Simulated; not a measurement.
Reactions of `NC(N)(N)F`.

Calculated with an electronic-structure code (gas phase, PBE0-D4/def2-TZVP geometries, no zero-point term in ΔE). CCSD(T)/CBS adds triple-zeta CCSD(T) − MP2 to the extrapolated MP2 energy (def2 sets, frozen cores). This one scheme is used for every species, atoms too. Open shells (•) are unrestricted, without spin–orbit coupling. Spin–orbit coupling would lower the free atoms: a little for C, F. One conformer a species, not always the lowest.

Question: Order these by ΔE at CCSD(T)/CBS, lowest first. (Estimate.)
A. `NC(N)(N)F` + SiH₄ → `NC(N)(N)[SiH3]` + H–F
B. `NC(N)(N)F` + H–F → `NC(N)(F)F` + NH₃
C. `NC(N)(N)F` → C• + F• + 6 H• + 3 N•
D. `NC(N)(N)F` + H₂ → `NC(N)N` + H–F

Answer: D (-34.3 kJ/mol), B (-11.0 kJ/mol), A (+18.4 kJ/mol), C (+3978.0 kJ/mol).

Largest T1 diagnostic: 0.011, for `NC(N)(N)[SiH3]`.

Wall-clock times of runs on species here: PBE0-D4/def2-TZVP vibrational analysis (7 runs), 0.15 s to 1.9 min each. They ran on 2 to 4 threads of various AMD EPYC processors (where recorded). Some shared hosts; development build.
